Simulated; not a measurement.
The numbers below are computed, except where a source is named.
Ionisation ladder of lawrencium, from Lr22+ to Lr43+. Each ion is in the ground configuration listed by NIST, and IE = E(next ion) - E(this ion). Code: a radial shooting solver on a logarithmic mesh with Libxc functionals. Model: Dirac Kohn-Sham, relativistic LDA (MacDonald-Vosko exchange, VWN5 correlation), spin-unpolarised, spherical densities, finite nucleus; open shells fill j = l - 1/2 first; Fermi nuclear charge, rms radius 5.95 fm (estimated from 0.836 A^(1/3) + 0.57 fm).

species           configuration  IE, Delta-SCF (eV)  -e(HOMO) (eV)   HOMO  <r> HOMO (bohr)  IE, NIST (eV)    kind  error (eV)
Lr22+                  [Hg] 5f1              509.86         484.88  5f5/2            0.723            510  theory        -0.1
Lr23+    [Xe] 4f14 5d10 5f1 6s1              533.56         511.47  5f5/2            0.717            540  theory        -6.4
Lr24+        [Xe] 4f14 5d10 5f1              554.21         538.29  5f5/2            0.711            560  theory        -5.8
Lr25+            [Xe] 4f14 5d10              745.79         728.44  5d5/2            0.648            745  theory        +0.8
Lr26+             [Xe] 4f14 5d9              780.75         763.21  5d5/2            0.643            779  theory        +1.8
Lr27+             [Xe] 4f14 5d8              816.10         798.36  5d5/2            0.638            814  theory        +2.1
Lr28+             [Xe] 4f14 5d7              851.82         833.90  5d5/2            0.633            852  theory        -0.2
Lr29+             [Xe] 4f14 5d6              887.90         869.80  5d5/2            0.628            888  theory        -0.1
Lr30+             [Xe] 4f14 5d5              924.34         906.06  5d5/2            0.624            922  theory        +2.3
Lr31+             [Xe] 4f14 5d4              985.65         966.73  5d3/2            0.603            985  theory        +0.6
Lr32+             [Xe] 4f14 5d3              1023.7         1004.6  5d3/2            0.599           1020  theory        +3.7
Lr33+             [Xe] 4f14 5d2              1062.1         1042.9  5d3/2            0.594           1061  theory        +1.1
Lr34+             [Xe] 4f14 5d1              1100.8         1081.4  5d3/2            0.590           1098  theory        +2.8
Lr35+                 [Xe] 4f14              1276.4         1256.3  5p3/2            0.570           1280  theory        -3.6
Lr36+    [Kr] 4d10 4f14 5s2 5p5              1316.7         1296.5  5p3/2            0.567           1320  theory        -3.3
Lr37+    [Kr] 4d10 4f14 5s2 5p4              1357.2         1336.9  5p3/2            0.564           1360  theory        -2.8
Lr38+    [Kr] 4d10 4f14 5s2 5p3              1397.9         1377.5  5p3/2            0.560           1410  theory       -12.1
Lr39+    [Kr] 4d10 4f14 5s2 5p2              1595.2         1572.4  5p1/2            0.503           1570  theory       +25.2
Lr40+    [Kr] 4d10 4f14 5s2 5p1              1640.8         1617.9  5p1/2            0.501           1620  theory       +20.8
Lr41+        [Kr] 4d10 4f14 5s2              1776.3         1753.2  5s1/2            0.493           1760  theory       +16.3
Lr42+        [Kr] 4d10 4f14 5s1              1822.4         1799.4  5s1/2            0.491           1810  theory       +12.4
Lr43+            [Kr] 4d10 4f14              2166.8         2127.5  4f7/2            0.279           2010  theory      +156.8

Reference values: NIST Atomic Spectra Database (exp. = measured, semi-emp. = semi-empirical, theory = theoretical value adopted there). The ionisation energy per charge of the ion left behind rises most, in proportion, at Lr25+ ([Xe] 4f14 5d10), from 22.169 to 28.684 eV. Spin polarisation and multiplet splitting are left out, so open shells lie too high by an amount that depends on their filling.

Beside tabulated values, note that spin-unpolarised runs miss the spin-polarisation part of the exchange energy of open shells.

Time and hardware: 23 timed runs behind this took 0.1 to 0.16 s of wall time each (median 0.13 s), on one thread (processor not recorded).
